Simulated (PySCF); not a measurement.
Intended: H₂Cl₃NTi, charge +1, doublet, geometry from GFN2-xTB (such geometries of metal compounds can be far from the true shape) (the multiplicity is a formal guess), CAMB3LYP/6-31G (PySCF).

The PySCF input:
```python
from pyscf import gto, scf, dft

mol = gto.M(
    atom='''
Ti   -0.160953   -0.286770   -0.029945
Cl    1.819499   -0.372996   -0.813720
Cl    0.034149    0.372392    1.990433
Cl   -1.012478    1.416621   -1.009864
N    -1.124916   -1.859020   -0.227649
H    -0.951990   -2.598219   -0.919162
H    -1.932517   -2.151990    0.335058
''',
    basis='6-31g',
    charge=1,
    spin=1,
    verbose=4,
)

mf = dft.UKS(mol)
mf.xc = 'camb3lyp'
mf.omega = 0.6236
mf.kernel()
```

What the program printed (banner, timings and long lists left out):

```
PySCF version 2.14.0

[INPUT] verbose = 4
[INPUT] num. atoms = 7
[INPUT] num. electrons = 81
[INPUT] charge = 1
[INPUT] spin (= nelec alpha-beta = 2S) = 1
[INPUT] symmetry False subgroup None
[INPUT] Mole.unit = angstrom
[INPUT] Symbol           X                Y                Z      unit          X                Y                Z       unit  Magmom
[INPUT]  1 Ti    -0.160953000000  -0.286770000000  -0.029945000000 AA   -0.304157088927  -0.541916760742  -0.056587848800 Bohr   0.0
[INPUT]  2 Cl     1.819499000000  -0.372996000000  -0.813720000000 AA    3.438354793920  -0.704860285558  -1.537707942081 Bohr   0.0
[INPUT]  3 Cl     0.034149000000   0.372392000000   1.990433000000 AA    0.064532257428   0.703718890979   3.761373239296 Bohr   0.0
[INPUT]  4 Cl    -1.012478000000   1.416621000000  -1.009864000000 AA   -1.913306127147   2.677025712307  -1.908366383058 Bohr   0.0
[INPUT]  5 N     -1.124916000000  -1.859020000000  -0.227649000000 AA   -2.125783153141  -3.513038660089  -0.430194262531 Bohr   0.0
[INPUT]  6 H     -0.951990000000  -2.598219000000  -0.919162000000 AA   -1.799000373325  -4.909922321641  -1.736964444107 Bohr   0.0
[INPUT]  7 H     -1.932517000000  -2.151990000000   0.335058000000 AA   -3.651927861066  -4.066671722803   0.633167855845 Bohr   0.0

nuclear repulsion = 544.625959865336
number of shells = 41
number of NR pGTOs = 258
number of NR cGTOs = 79
basis = 6-31g
ecp = {}

******** <class 'pyscf.dft.uks.UKS'> ********
method = UKS
initial guess = minao
damping factor = 0
level_shift factor = 0
DIIS = <class 'pyscf.scf.diis.CDIIS'>
diis_start_cycle = 1
diis_space = 8
diis_damp = 0
SCF conv_tol = 1e-09
SCF conv_tol_grad = None
SCF max_cycles = 50
direct_scf = True
direct_scf_tol = 1e-13
number electrons alpha = 41  beta = 40
XC library pyscf.dft.libxc version 7.1.2
    S. Lehtola, C. Steigemann, M. J. T. Oliveira, and M. A. L. Marques,  SoftwareX 7, 1–5 (2018)
XC functionals = camb3lyp
    T. Yanai, D. P. Tew, and N. C. Handy,  Chem. Phys. Lett. 393, 51 (2004)
radial grids:
    Treutler-Ahlrichs [JCP 102, 346 (1995); DOI:10.1063/1.469408] (M4) radial grids

becke partition: Becke, JCP 88, 2547 (1988); DOI:10.1063/1.454033
pruning grids: <function nwchem_prune>
grids dens level: 3
symmetrized grids: False
atomic radii adjust function: <function treutler_atomic_radii_adjust>
small_rho_cutoff = 0
Set gradient conv threshold to 3.16228e-05
tot grids = 111064
init E= -2286.17585021304

cycle= 1 E= -2285.22529293973  delta_E= 0.951  |g|= 0.609  |ddm|= 1.92
cycle= 2 E= -2275.00444547336  delta_E= 10.2  |g|= 5.25  |ddm|= 3.34
cycle= 3 E= -2284.89055627595  delta_E= -9.89  |g|= 1.27  |ddm|= 1.96
cycle= 4 E= -2285.46086795034  delta_E= -0.57  |g|= 0.499  |ddm|= 0.504
cycle= 5 E= -2285.58195325008  delta_E= -0.121  |g|= 0.0759  |ddm|= 0.369
cycle= 6 E= -2285.58527179866  delta_E= -0.00332  |g|= 0.0139  |ddm|= 0.0865
cycle= 7 E= -2285.58545678413  delta_E= -0.000185  |g|= 0.00562  |ddm|= 0.0184
cycle= 8 E= -2285.58550380451  delta_E= -4.7e-05  |g|= 0.0029  |ddm|= 0.0113
cycle= 9 E= -2285.58551983091  delta_E= -1.6e-05  |g|= 0.00112  |ddm|= 0.00818
cycle= 10 E= -2285.58552259602  delta_E= -2.77e-06  |g|= 0.000581  |ddm|= 0.00321
cycle= 11 E= -2285.58552378545  delta_E= -1.19e-06  |g|= 0.000218  |ddm|= 0.00252
cycle= 12 E= -2285.58552406766  delta_E= -2.82e-07  |g|= 0.000137  |ddm|= 0.00144
cycle= 13 E= -2285.58552411293  delta_E= -4.53e-08  |g|= 6.47e-05  |ddm|= 0.00047
cycle= 14 E= -2285.58552412923  delta_E= -1.63e-08  |g|= 2.76e-05  |ddm|= 0.000319
cycle= 15 E= -2285.5855241331  delta_E= -3.87e-09  |g|= 1.95e-05  |ddm|= 0.000143
cycle= 16 E= -2285.5855241348  delta_E= -1.7e-09  |g|= 1.52e-05  |ddm|= 8.95e-05
cycle= 17 E= -2285.58552413567  delta_E= -8.65e-10  |g|= 8.36e-06  |ddm|= 6.43e-05
Extra cycle  E= -2285.58552413595  delta_E= -2.87e-10  |g|= 8.63e-06  |ddm|= 2.96e-05
converged SCF energy = -2285.58552413595  <S^2> = 0.77398557  2S+1 = 2.0238434
```

What went wrong, and how is it mended?

Omega was given in inverse ångström, but PySCF reads inverse bohr. The run ends without an error, but with the wrong result: -2285.58552 Eh against -2285.72537 Eh for the correct input (87.8 kcal/mol). <S^2> gives no warning: it is 0.774 against 0.777 for the correct input. Mend: drop the line or give bohr^-1.
```diff
 mf.xc = 'camb3lyp'
-mf.omega = 0.6236
 mf.kernel()
```
